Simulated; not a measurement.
CH₆BNSi (`B[SiH2]N=C`). Total charge 0; spin multiplicity 1.

Z-matrix (Å, degrees):
```
Si
N 1 1.747
B 1 2.005 2 112.6
H 1 1.502 2 111.4 3 -123.6
H 1 1.491 2 106.9 3 118.9
C 2 1.257 1 124.3 3 120.2
H 3 1.197 1 118.9 2 179.9
H 3 1.194 1 123.4 2 0.1
H 6 1.103 2 124.2 1 0.8
H 6 1.097 2 120.4 1 -179.3
```

Problem. List the harmonic frequencies (cm⁻¹, unscaled) at PBE0-D4/def2-TZVP. (Best estimate.)

Solution. The program gave: 91, 128, 183, 258, 410, 520, 582, 668, 728, 745, 858, 907, 926, 1120, 1165, 1217, 1516, 1762, 2134, 2198, 2587, 2676, 2964, 3064.

Problem. Is this a minimum?

Solution. Yes, all 24 modes are real.

Problem. Give the ideal-gas thermochemistry at 298.15 K and 1 bar (rigid rotor, harmonic oscillator; point group C1, symmetry number 1).

Solution. Zero-point energy 175.9 kJ/mol; H(298) − E = 195.6 kJ/mol; entropy 326.0 J/(mol·K), of which translation 162.0, rotation 105.1, vibration 58.8; G(298) − E = 98.4 kJ/mol. Modes under 100 cm⁻¹ are hindered rotations or soft bends, so the harmonic entropy is rough.

Problem. Rotational constants (cm⁻¹)?

Solution. 0.5181, 0.1114, 0.1008.

Wall times of runs on this molecule (10 atoms): PBE0-D4/def2-TZVP relaxation, 25 s; PBE0-D4/def2-TZVP vibrational analysis, 1.8 min. They ran on 2 threads of AMD EPYC 7B13. The hosts were shared, and the program was a development build.
